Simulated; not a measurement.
**Reading a saddle point**

A first-order saddle point of CH₁₅NO₃Si₄, closed shell, PBE0-D4/def2-TZVP, with one imaginary mode of 260i cm⁻¹:

Si1  (-0.190, 0.635, 0.849)
O2  (0.824, -0.121, -1.025)
Si3  (1.355, -1.402, -1.852)
O4  (-1.079, 1.399, -0.265)
Si5  (-1.140, 1.312, -1.924)
O6  (-0.359, -0.925, 1.251)
Si7  (-0.999, -2.365, 0.790)
C8  (-0.687, 1.509, 2.422)
H9  (1.800, 0.749, -0.136)
N10  (1.623, 1.155, 0.831)
H11  (1.518, -2.608, -0.976)
H12  (0.445, -1.794, -2.968)
H13  (2.704, -1.135, -2.446)
H14  (0.033, 1.938, -2.579)
H15  (-1.442, -0.039, -2.448)
H16  (-2.316, 2.172, -2.245)
H17  (-2.287, -2.548, 1.509)
H18  (-0.063, -3.445, 1.180)
H19  (-1.255, -2.397, -0.671)
H20  (-0.558, 2.593, 2.348)
H21  (-1.746, 1.326, 2.623)
H22  (-0.125, 1.150, 3.288)
H23  (1.768, 2.156, 0.902)
H24  (2.176, 0.685, 1.541)
(Å)

Program: an electronic-structure code. Basis: def2-TZVPP and def2-QZVPP. Cores are frozen in the correlated methods. Extrapolation: Hartree–Fock as exp(−7.88 √X), correlation as X^−2.97.

Q: Which contacts change along the imaginary mode, and what lies on either side? (A judgement: the text doesn't fix the answer.)

A: The calculation gives: The step is CH₁₂O₃Si₄ ([CH3][Si]([O][SiH3])([O][SiH3])[O][SiH3]) + NH₃ → CH₁₁NO₂Si₃ ([CH3][Si]([NH2])([O][SiH3])[O][SiH3]) + SiH₄O ([OH][SiH3]), with the molecules in contact on both sides. Shortening one way: Si1–N10, O2–H9; lengthening the same way: Si1–O2, H9–N10.
```json
{"pair": "Si1–N10", "one side (Å)": "3.41", "saddle (Å)": "1.89", "other side (Å)": "1.74"}
{"pair": "O2–H9", "one side (Å)": "2.31", "saddle (Å)": "1.58", "other side (Å)": "0.98"}
{"pair": "Si1–O2", "one side (Å)": "1.64", "saddle (Å)": "2.26", "other side (Å)": "3.38"}
{"pair": "H9–N10", "one side (Å)": "1.01", "saddle (Å)": "1.06", "other side (Å)": "1.83"}
```

Q: Which side is lower, and how far does the saddle lie above each? (An estimate is asked for; the value comes from the calculation.)

A: By the calculation: The side with Si1–O2, H9–N10 short is lower by 13.69 kcal/mol; the saddle lies 38.21 kcal/mol above it and 24.51 kcal/mol above the other (CCSD(T) at an estimated basis limit (MP2 extrapolated from triple and quadruple zeta, plus CCSD(T) − MP2 in triple zeta); electronic energies).

T1 diagnostic: at most 0.013.

Labels in which every atom is bracketed show which atoms are joined, not bond orders.

For scale, one of the runs: CCSD(T)/def2-TZVPP, 533 basis functions, launched by `dft run in.yaml --threads 4 --pin off --events-out ev --progress --plain --max-ram 66560MiB --backend cuda --devices 0, --max-vram 37GiB`. The run took 3 min on 4 CPU threads of an AMD EPYC 7R13 and a share of one NVIDIA H100 (shared host), with 2.8 GiB of host memory at its peak.
